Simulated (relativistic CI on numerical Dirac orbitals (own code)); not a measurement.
## Slater and spin-orbit integrals, Lv LXXVIII

Computed by Dirac-Coulomb-Breit CI, orbitals from a KLI potential per configuration, model QED (radiative potential, 1s self-energy scaled to tabulated hydrogen-like ionisation energies up to Z = 110 and extrapolated), unscaled Slater integrals (own radial code, finite nucleus).

Slater integrals F^k, G^k are unscaled and averaged over j, outside the closed core [Ar] 3d10; ζ comes from projecting the Hamiltonian with its Breit term on Σ l·s of the shell.

- 4s²4p⁶4d³: F^2(4d,4d) = 444100, F^4(4d,4d) = 302360, ζ(4d) = 615840 cm⁻¹; <r>(4d) = 0.222, <r^2>(4d) = 0.05663 (bohr units).
- 4s²4p⁶4d²4f: F^2(4d,4d) = 443920, F^4(4d,4d) = 302230, ζ(4d) = 615390, F^2(4d,4f) = 451050, F^4(4d,4f) = 291080, G^1(4d,4f) = 420070, G^3(4d,4f) = 301490, G^5(4d,4f) = 225200, ζ(4f) = 141320 cm⁻¹; <r>(4d) = 0.2222, <r^2>(4d) = 0.05669, <r>(4f) = 0.202, <r^2>(4f) = 0.04586 (bohr units).
- 4s²4p⁵4d⁴: ζ(4p) = 6.0929e+06, F^2(4d,4d) = 444100, F^4(4d,4d) = 302350, F^2(4p,4d) = 442610, G^1(4p,4d) = 535750, G^3(4p,4d) = 343290, ζ(4d) = 615180 cm⁻¹; <r>(4p) = 0.2184, <r^2>(4p) = 0.05467, <r>(4d) = 0.222, <r^2>(4d) = 0.05663 (bohr units).

Question: Give the Racah parameters of the d shell in 4s²4p⁶4d³.

Answer: B = F²/49 − 5F⁴/441 = 5635 cm⁻¹ and C = 35F⁴/441 = 23997 cm⁻¹.

Averages of the first 10 configurations, taken without configuration mixing, which lowers the lowest level and can move excited configurations by several eV; other configurations of the list can lie among them:

```
Configuration  Parity  States  Average energy above the lowest level (eV)
    4s²4p⁶4d³    even     120                                       347.5
  4s²4p⁶4d²4f     odd     630                                       844.2
    4s²4p⁵4d⁴     odd    1260                                      1183.9
     4s4p⁶4d⁴    even     420                                      2190.6
   4s4p⁶4d³4f     odd    3360                                      2682.8
 4s²4p⁶4d4f5s     odd     280                                      2398.0
  4s²4p⁶4d²5s    even      90                                      1902.5
  4s²4p⁶4d²5p     odd     270                                      2356.9
  4s²4p⁵4d³5s     odd    1440                                      2736.3
  4s²4p⁶4d²5d    even     450                                      2749.9
```

Run time: the run behind this took 2.1 s of wall time on one thread of Intel Xeon Platinum 8375C (Ice Lake). The host was shared with other jobs, which can slow a run.
